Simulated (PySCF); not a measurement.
PySCF job for C2HF3Si, SMILES C#C[Si](F)(F)F, M06-2X/def2-TZVP. The structure is a stationary point at B3LYP-D3(BJ)/def2-SVP.

```python
import numpy as np
from pyscf import gto, scf, dft, lo
from pyscf.data import radii
from pyscf.prop.polarizability import rks as pol

mol = gto.M(
    atom='''
    C    -0.00000001    0.00000000    2.69109901
    C    -0.00000000    0.00000000    1.47597102
    Si    0.00000000    0.00000000   -0.32318345
    F     1.29354251   -0.74682712   -0.89795619
    F     0.00000000    1.49365423   -0.89795621
    F    -1.29354251   -0.74682712   -0.89795621
    H    -0.00000001    0.00000000    3.76696558
    ''',
    basis='def2-TZVP',
    charge=0,
    spin=0,
    symmetry=True,
    max_memory=1600,
    verbose=4,
)
mf = dft.RKS(mol, xc='m06-2x').density_fit(auxbasis='def2-universal-jkfit')
mf.grids.level = 4
mf.conv_tol = 1e-10
mf.max_cycle = 100
mf.kernel()
mf.analyze()

# [left out here: the lines that compute and print the populations, bond orders and multipoles]
```

Program output:

```
PySCF version 2.14.0

[INPUT] verbose = 4
[INPUT] num. atoms = 7
[INPUT] num. electrons = 54
[INPUT] charge = 0
[INPUT] spin (= nelec alpha-beta = 2S) = 0
[INPUT] symmetry True subgroup None
[INPUT] Mole.unit = angstrom
[INPUT] Symbol           X                Y                Z      unit          X                Y                Z       unit  Magmom
[INPUT]  1 C     -0.000000010000   0.000000000000   2.691099010000 AA   -0.000000018897   0.000000000000   5.085440102988 Bohr   0.0
[INPUT]  2 C      0.000000000000   0.000000000000   1.475971020000 AA    0.000000000000   0.000000000000   2.789180995595 Bohr   0.0
[INPUT]  3 Si     0.000000000000   0.000000000000  -0.323183450000 AA    0.000000000000   0.000000000000  -0.610728208492 Bohr   0.0
[INPUT]  4 F      1.293542510000  -0.746827120000  -0.897956190000 AA    2.444441074382  -1.411298719198  -1.696891270958 Bohr   0.0
[INPUT]  5 F      0.000000000000   1.493654230000  -0.897956210000 AA    0.000000000000   2.822597419498  -1.696891308752 Bohr   0.0
[INPUT]  6 F     -1.293542510000  -0.746827120000  -0.897956210000 AA   -2.444441074382  -1.411298719198  -1.696891308752 Bohr   0.0
[INPUT]  7 H     -0.000000010000   0.000000000000   3.766965580000 AA   -0.000000018897   0.000000000000   7.118533266863 Bohr   0.0

nuclear repulsion = 291.502771074967
point group symmetry = C3v, use subgroup Cs
symmetry origin: [-2.44964498e-09 -3.14954351e-09 -1.04984781e-09]
symmetry axis x: [9.90709289e-10 1.00000000e+00 8.39963348e-10]
symmetry axis y: [ 5.28017249e-10 -8.39963348e-10  1.00000000e+00]
symmetry axis z: [ 1.00000000e+00 -9.90709289e-10 -5.28017250e-10]
num. orbitals of irrep A' = 124
num. orbitals of irrep A" = 74
number of shells = 72
number of NR pGTOs = 301
number of NR cGTOs = 198
basis = def2-TZVP
ecp = {}


[settings echo left out]
init E= -666.548314465522
HOMO (A") = -0.346125555359656  LUMO (A') = -0.0472999724486907  gap/eV = 8.13146
cycle= 1 E= -665.92118941443  delta_E= 0.627  |g|= 0.774  |ddm|= 2.74
[...]
MO #147 (A' #94), energy= 4.10996100311206 occ= 0
MO #148 (A" #54), energy= 4.11003136420174 occ= 0
MO #149 (A' #95), energy= 4.14317522990855 occ= 0
MO #150 (A' #96), energy= 4.55269174724547 occ= 0
MO #151 (A" #55), energy= 4.55269309303278 occ= 0
MO #152 (A' #97), energy= 4.6922414159085 occ= 0
MO #153 (A' #98), energy= 5.19076356617088 occ= 0
MO #154 (A' #99), energy= 6.29270626432436 occ= 0
MO #155 (A" #56), energy= 6.29270683848485 occ= 0
MO #156 (A' #100), energy= 6.49801465043669 occ= 0
MO #157 (A" #57), energy= 6.83862091758315 occ= 0
MO #158 (A' #101), energy= 6.86430594506637 occ= 0
MO #159 (A" #58), energy= 6.86435123891526 occ= 0
MO #160 (A' #102), energy= 6.87960666172013 occ= 0
MO #161 (A" #59), energy= 6.8796339392146 occ= 0
MO #162 (A" #60), energy= 6.88323952235499 occ= 0
MO #163 (A" #61), energy= 6.88343706872354 occ= 0
MO #164 (A' #103), energy= 6.88344584812593 occ= 0
MO #165 (A' #104), energy= 6.89236073041693 occ= 0
MO #166 (A' #105), energy= 6.9023744161043 occ= 0
MO #167 (A" #62), energy= 6.90238445540722 occ= 0
MO #168 (A' #106), energy= 6.90808738144217 occ= 0
MO #169 (A" #63), energy= 6.93366546235713 occ= 0
MO #170 (A' #107), energy= 6.93807913671498 occ= 0
MO #171 (A" #64), energy= 6.93809518109784 occ= 0
MO #172 (A' #108), energy= 6.97311873882892 occ= 0
MO #173 (A" #65), energy= 6.97588239772332 occ= 0
MO #174 (A' #109), energy= 6.9759025087216 occ= 0
MO #175 (A' #110), energy= 7.19468347396797 occ= 0
MO #176 (A" #66), energy= 7.28806532461586 occ= 0
MO #177 (A' #111), energy= 7.28808595231971 occ= 0
MO #178 (A" #67), energy= 8.25428250357803 occ= 0
MO #179 (A" #68), energy= 8.2924639108617 occ= 0
MO #180 (A' #112), energy= 8.2924699314387 occ= 0
MO #181 (A' #113), energy= 8.35330319362728 occ= 0
MO #182 (A" #69), energy= 8.35332083494541 occ= 0
MO #183 (A' #114), energy= 8.38924241828123 occ= 0
MO #184 (A' #115), energy= 8.56756803024954 occ= 0
MO #185 (A" #70), energy= 8.58871580911973 occ= 0
MO #186 (A' #116), energy= 8.58879863202563 occ= 0
MO #187 (A" #71), energy= 8.6050255921401 occ= 0
MO #188 (A' #117), energy= 8.64555845774017 occ= 0
MO #189 (A" #72), energy= 8.64555971097619 occ= 0
MO #190 (A' #118), energy= 8.65368700787199 occ= 0
MO #191 (A' #119), energy= 8.83740989117143 occ= 0
MO #192 (A" #73), energy= 8.83744643186218 occ= 0
MO #193 (A' #120), energy= 12.0973260805454 occ= 0
MO #194 (A' #121), energy= 22.2281122990927 occ= 0
MO #195 (A' #122), energy= 22.8432995505058 occ= 0
MO #196 (A' #123), energy= 57.0578609155989 occ= 0
MO #197 (A' #124), energy= 57.1079662995185 occ= 0
MO #198 (A" #74), energy= 57.1079899883344 occ= 0
 ** Mulliken pop on meta-lowdin orthogonal AOs  **
 ** Mulliken pop  **
pop of  0 C 1s            1.99995
pop of  0 C 2s            1.02517
pop of  0 C 3s            0.00635
pop of  0 C 4s            0.00054
pop of  0 C 5s            0.00016
pop of  0 C 2px           0.93567
pop of  0 C 2py           0.93566
pop of  0 C 2pz           1.15565
pop of  0 C 3px           0.00005
pop of  0 C 3py           0.00005
pop of  0 C 3pz           0.00558
pop of  0 C 4px           0.00025
pop of  0 C 4py           0.00025
pop of  0 C 4pz           0.00167
pop of  0 C 3dxy          0.00000
pop of  0 C 3dyz          0.00045
pop of  0 C 3dz^2         0.00317
pop of  0 C 3dxz          0.00045
pop of  0 C 3dx2-y2       0.00000
pop of  0 C 4dxy          0.00000
pop of  0 C 4dyz          0.00022
pop of  0 C 4dz^2         0.00019
pop of  0 C 4dxz          0.00022
pop of  0 C 4dx2-y2       0.00000
pop of  0 C 4f-3          0.00000
pop of  0 C 4f-2          0.00000
pop of  0 C 4f-1          0.00017
pop of  0 C 4f+0          0.00357
pop of  0 C 4f+1          0.00017
pop of  0 C 4f+2          0.00000
pop of  0 C 4f+3          0.00000
pop of  1 C 1s            1.99994
pop of  1 C 2s            1.07237
pop of  1 C 3s            0.00566
pop of  1 C 4s            0.00160
pop of  1 C 5s            0.00027
pop of  1 C 2px           1.02255
pop of  1 C 2py           1.02255
pop of  1 C 2pz           1.21637
pop of  1 C 3px           0.00120
pop of  1 C 3py           0.00120
pop of  1 C 3pz           0.00392
pop of  1 C 4px           0.00021
pop of  1 C 4py           0.00021
pop of  1 C 4pz           0.00374
pop of  1 C 3dxy          0.00012
pop of  1 C 3dyz          0.00053
pop of  1 C 3dz^2         0.00497
pop of  1 C 3dxz          0.00053
pop of  1 C 3dx2-y2       0.00012
pop of  1 C 4dxy          0.00008
pop of  1 C 4dyz          0.00076
pop of  1 C 4dz^2         0.00022
pop of  1 C 4dxz          0.00076
pop of  1 C 4dx2-y2       0.00008
pop of  1 C 4f-3          0.00000
pop of  1 C 4f-2          0.00002
pop of  1 C 4f-1          0.00072
pop of  1 C 4f+0          0.00390
pop of  1 C 4f+1          0.00072
pop of  1 C 4f+2          0.00002
pop of  1 C 4f+3          0.00000
pop of  2 Si 1s           1.99999
pop of  2 Si 2s           1.99964
pop of  2 Si 3s           0.68987
pop of  2 Si 4s           0.01186
pop of  2 Si 5s           0.00068
pop of  2 Si 2px          1.99994
pop of  2 Si 2py          1.99994
pop of  2 Si 2pz          1.99993
pop of  2 Si 3px          0.41692
pop of  2 Si 3py          0.41692
pop of  2 Si 3pz          0.58829
pop of  2 Si 4px          0.01382
pop of  2 Si 4py          0.01382
pop of  2 Si 4pz          0.01289
pop of  2 Si 5px          0.00282
pop of  2 Si 5py          0.00282
pop of  2 Si 5pz          0.00292
pop of  2 Si 6px          0.00017
pop of  2 Si 6py          0.00017
pop of  2 Si 6pz          0.00018
pop of  2 Si 3dxy         0.01496
pop of  2 Si 3dyz         0.01077
pop of  2 Si 3dz^2        0.01356
pop of  2 Si 3dxz         0.01077
pop of  2 Si 3dx2-y2      0.01496
pop of  2 Si 4dxy         0.00522
pop of  2 Si 4dyz         0.00408
pop of  2 Si 4dz^2        0.00482
pop of  2 Si 4dxz         0.00408
pop of  2 Si 4dx2-y2      0.00522
pop of  2 Si 4f-3         0.00085
pop of  2 Si 4f-2         0.00055
pop of  2 Si 4f-1         0.00180
pop of  2 Si 4f+0         0.00109
pop of  2 Si 4f+1         0.00180
pop of  2 Si 4f+2         0.00055
pop of  2 Si 4f+3         0.00367
pop of  3 F 1s            1.99999
pop of  3 F 2s            1.83684
pop of  3 F 3s            0.00224
pop of  3 F 4s            0.00042
pop of  3 F 5s            0.00006
pop of  3 F 2px           1.83376
pop of  3 F 2py           1.89233
pop of  3 F 2pz           1.90754
pop of  3 F 3px           0.00063
pop of  3 F 3py           0.00111
pop of  3 F 3pz           0.00172
pop of  3 F 4px           0.00138
pop of  3 F 4py           0.00077
pop of  3 F 4pz           0.00061
pop of  3 F 3dxy          0.00295
pop of  3 F 3dyz          0.00101
pop of  3 F 3dz^2         0.00129
pop of  3 F 3dxz          0.00234
pop of  3 F 3dx2-y2       0.00234
pop of  3 F 4dxy          0.00048
pop of  3 F 4dyz          0.00016
pop of  3 F 4dz^2         0.00021
pop of  3 F 4dxz          0.00037
pop of  3 F 4dx2-y2       0.00037
pop of  3 F 4f-3          0.00010
pop of  3 F 4f-2          0.00008
pop of  3 F 4f-1          0.00002
pop of  3 F 4f+0          0.00004
pop of  3 F 4f+1          0.00005
pop of  3 F 4f+2          0.00004
pop of  3 F 4f+3          0.00006
pop of  4 F 1s            1.99999
pop of  4 F 2s            1.83684
pop of  4 F 3s            0.00224
pop of  4 F 4s            0.00042
pop of  4 F 5s            0.00006
pop of  4 F 2px           1.92161
pop of  4 F 2py           1.80447
pop of  4 F 2pz           1.90754
pop of  4 F 3px           0.00135
pop of  4 F 3py           0.00039
pop of  4 F 3pz           0.00171
pop of  4 F 4px           0.00046
pop of  4 F 4py           0.00169
pop of  4 F 4pz           0.00061
pop of  4 F 3dxy          0.00203
pop of  4 F 3dyz          0.00300
pop of  4 F 3dz^2         0.00129
pop of  4 F 3dxz          0.00035
pop of  4 F 3dx2-y2       0.00325
pop of  4 F 4dxy          0.00031
pop of  4 F 4dyz          0.00047
pop of  4 F 4dz^2         0.00021
pop of  4 F 4dxz          0.00006
pop of  4 F 4dx2-y2       0.00054
pop of  4 F 4f-3          0.00010
pop of  4 F 4f-2          0.00002
pop of  4 F 4f-1          0.00006
pop of  4 F 4f+0          0.00004
pop of  4 F 4f+1          0.00000
pop of  4 F 4f+2          0.00009
pop of  4 F 4f+3          0.00006
pop of  5 F 1s            1.99999
pop of  5 F 2s            1.83684
pop of  5 F 3s            0.00224
pop of  5 F 4s            0.00042
pop of  5 F 5s            0.00006
pop of  5 F 2px           1.83376
pop of  5 F 2py           1.89233
pop of  5 F 2pz           1.90754
pop of  5 F 3px           0.00063
pop of  5 F 3py           0.00111
pop of  5 F 3pz           0.00172
pop of  5 F 4px           0.00138
pop of  5 F 4py           0.00077
pop of  5 F 4pz           0.00061
pop of  5 F 3dxy          0.00295
pop of  5 F 3dyz          0.00101
pop of  5 F 3dz^2         0.00129
pop of  5 F 3dxz          0.00234
pop of  5 F 3dx2-y2       0.00234
pop of  5 F 4dxy          0.00048
pop of  5 F 4dyz          0.00016
pop of  5 F 4dz^2         0.00021
pop of  5 F 4dxz          0.00037
pop of  5 F 4dx2-y2       0.00037
pop of  5 F 4f-3          0.00010
pop of  5 F 4f-2          0.00008
pop of  5 F 4f-1          0.00002
pop of  5 F 4f+0          0.00004
pop of  5 F 4f+1          0.00005
pop of  5 F 4f+2          0.00004
pop of  5 F 4f+3          0.00006
pop of  6 H 1s            0.79907
pop of  6 H 2s            0.00819
pop of  6 H 3s            0.00428
pop of  6 H 2px           0.00005
pop of  6 H 2py           0.00005
pop of  6 H 2pz           0.00116
 [note: PySCF takes these on meta-Lowdin orbitals]
 ** Mulliken atomic charges  **
charge of    0C =     -0.07559
charge of    1C =     -0.36536
charge of    2Si =      1.72767
charge of    3F =     -0.49131
charge of    4F =     -0.49130
charge of    5F =     -0.49131
charge of    6H =      0.18719
Dipole moment(X, Y, Z, Debye): -0.00000, -0.00001,  2.81847
Mulliken charges [-0.1382 -0.1937  1.0135 -0.3013 -0.3013 -0.3013  0.2223] spin [0. 0. 0. 0. 0. 0. 0.]
lowdin charges [-0.0253 -0.181  -0.047   0.0387  0.0387  0.0387  0.1374] spin [0. 0. 0. 0. 0. 0. 0.]
meta_lowdin charges [-0.0756 -0.3654  1.7277 -0.4913 -0.4913 -0.4913  0.1872] spin [0. 0. 0. 0. 0. 0. 0.]
IAO charges [-0.1072 -0.4238  1.8996 -0.5286 -0.5286 -0.5286  0.2171] spin [0. 0. 0. 0. 0. 0. 0.]
bond order C1-C2: Mayer 2.975, Wiberg (Lowdin) 2.988
bond order C1-Si3: Mayer 0.136, Wiberg (Lowdin) 0.331
bond order C2-Si3: Mayer 1.034, Wiberg (Lowdin) 1.118
bond order Si3-F4: Mayer 1.126, Wiberg (Lowdin) 1.713
bond order Si3-F5: Mayer 1.126, Wiberg (Lowdin) 1.713
bond order Si3-F6: Mayer 1.126, Wiberg (Lowdin) 1.713
bond order C1-H7: Mayer 0.894, Wiberg (Lowdin) 0.914
bond order C2-H7: Mayer 0.057, Wiberg (Lowdin) 0.118
dipole / D [-0.     -0.      2.8185] traceless quadrupole (Buckingham) / D A [[-6.0507e+00  0.0000e+00 -0.0000e+00]
 [ 0.0000e+00 -6.0504e+00 -1.0000e-04]
 [-0.0000e+00 -1.0000e-04  1.2101e+01]]
ESP charges [-0.1967 -0.3047  1.1114 -0.3023 -0.3022 -0.3023  0.2968]
Isotropic polarizability 39.0585936351
Polarizability anisotropy 24.9249610131
```

Self-consistency was reached.

Cost: very roughly 4 core-minutes.
